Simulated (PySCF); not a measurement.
## NMR parameters of In(H2S)Me3

In(H2S)Me3, C3H11InS.

Cartesian coordinates in Å; atom numbers follow the order of the lines, from 1:
```xyz
16

In    0.059    0.110   -0.432
S     0.080    0.110    2.502
H    -1.227   -0.217    2.596
H     0.472   -1.179    2.610
C     2.228    0.080   -0.637
H     2.510    0.220   -1.693
H     2.650   -0.879   -0.301
H     2.694    0.893   -0.059
C    -1.040    1.986   -0.594
H    -1.060    2.322   -1.643
H    -0.555    2.777   -0.001
H    -2.082    1.877   -0.256
C    -1.042   -1.777   -0.490
H    -2.016   -1.691    0.016
H    -0.469   -2.590   -0.017
H    -1.237   -2.075   -1.533
```

GIAO calculations in PySCF 2.14.0 with density-fitted response routines on the PBE0-D3(BJ)/def2-SVP structure: isolated species, scalar relativity only through the core potential, equivalent atoms averaged; basis pcSseg-1 (def2-TZVP on In).

(1) Give the isotropic shieldings (ppm) with KT2, PBE0.

(2) And the chemical shifts, against references computed in the same way?

(3) Which part of the shielding of S2 depends on the functional?

Results:

(1) 
```
                           atoms                        environment    KT2   PBE0
                              S2           sulfur bonded to In, 2 H    679    677
                       C5/C9/C13           carbon bonded to In, 3 H  188.2  191.8
                           H3/H4  hydrogen on a sulfur bonded to In  29.70  29.66
H6/H7/H8/H10/H11/H12/H14/H15/H16  hydrogen on a carbon bonded to In  31.31  31.49
              HOMO–LUMO gap (eV)                                  –   4.51   6.61
```

(2) 
| atoms | nucleus, reference | KT2 | PBE0 |
| --- | --- | --- | --- |
| S2 | 33S, CS2 | -160 | -181 |
| C5/C9/C13 | 13C, TMS | -4.9 | -7.3 |
| H3/H4 | 1H, TMS | 1.48 | 1.61 |
| H6/H7/H8/H10/H11/H12/H14/H15/H16 | 1H, TMS | -0.13 | -0.22 |

(3) Diamagnetic: KT2 1060, PBE0 1058 ppm; paramagnetic: KT2 -381, PBE0 -381 ppm.

In is described by an effective core potential, so it has no shielding of its own here; spin–orbit effects on the atoms bonded to it, which can be large, are absent, and the values of these neighbours are rough.

Wall-clock times with 16 atoms in the input: PBE0/pcSseg-1 In:def2-TZVP NMR shielding, 1.8 min; KT2/pcSseg-1 In:def2-TZVP NMR shielding, 2.2 min. They ran on one thread of Intel Xeon at 2.5 GHz. Each time covers all that its run computed. The hosts were shared with other jobs.
